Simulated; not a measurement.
The numbers below are computed, except where a source is named.
Species: the radon ion Rn3+. Configuration: [Hg] 6p3. Level of theory: non-relativistic Kohn-Sham, exchange-only B88, spin-polarised, spherical densities, point nucleus; open shells are filled with parallel spins first (spin-orbit coupling, left out, can overturn this in heavy ions); relativity is left out, which matters for an element this heavy (a radial shooting solver on a logarithmic mesh with Libxc functionals).

Unscreened Slater integrals over Kohn-Sham orbitals (hartree). They are taken over the spin-up orbitals.

F0(6p,6p): 0.40387
F2(6p,6p): 0.22375
F0(6p,6s): 0.42577
G1(6p,6s): 0.29228
F0(6p,5d): 0.49265
F2(6p,5d): 0.15774
G1(6p,5d): 0.047070
G3(6p,5d): 0.044918
F0(6p,5p): 0.50200
F2(6p,5p): 0.13555
G0(6p,5p): 0.023504
G2(6p,5p): 0.032357
F0(6s,6s): 0.45329
F0(6s,5d): 0.54329
G2(6s,5d): 0.070152
F0(6s,5p): 0.55552
G1(6s,5p): 0.039461
F0(5d,5d): 0.84846
F2(5d,5d): 0.44926
F4(5d,5d): 0.30384
F0(5d,5p): 0.90960
F2(5d,5p): 0.47814
G1(5d,5p): 0.60287
G3(5d,5p): 0.37874
F0(5p,5p): 0.98837
F2(5p,5p): 0.53505

Derived for the open shells (J is the average intra-shell exchange parameter used in DFT+U). 6p: J = F2/5 = 0.04475 hartree.

Cost: the run behind this took 0.68 s of wall time on one thread (processor not recorded).
